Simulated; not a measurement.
Tc, configuration [Kr] 4d6 5s1 (not the ground configuration). Method: Dirac Kohn-Sham, PBE, spin-unpolarised, spherical densities, point nucleus; open shells fill j = l - 1/2 first; computed with a radial shooting solver on a logarithmic mesh with Libxc functionals.

X-ray form factor f0, the Fourier transform of the density (f0(0) = 43):

sin(theta)/lambda (1/angstrom)  f0 (electrons)
0.05                                    42.040
0.1                                     39.701
0.15                                    36.881
0.2                                     34.079
0.25                                    31.471
0.3                                     29.116
0.4                                     25.210
0.5                                     22.266
0.6                                     20.005
0.8                                     16.475
1                                       13.470
1.25                                    10.362
1.5                                      8.175
2                                        5.960

Time and hardware: the calculation behind this took 0.18 s (wall time) on one thread of Arm Neoverse N1. The host was shared with other jobs, which can slow a run.
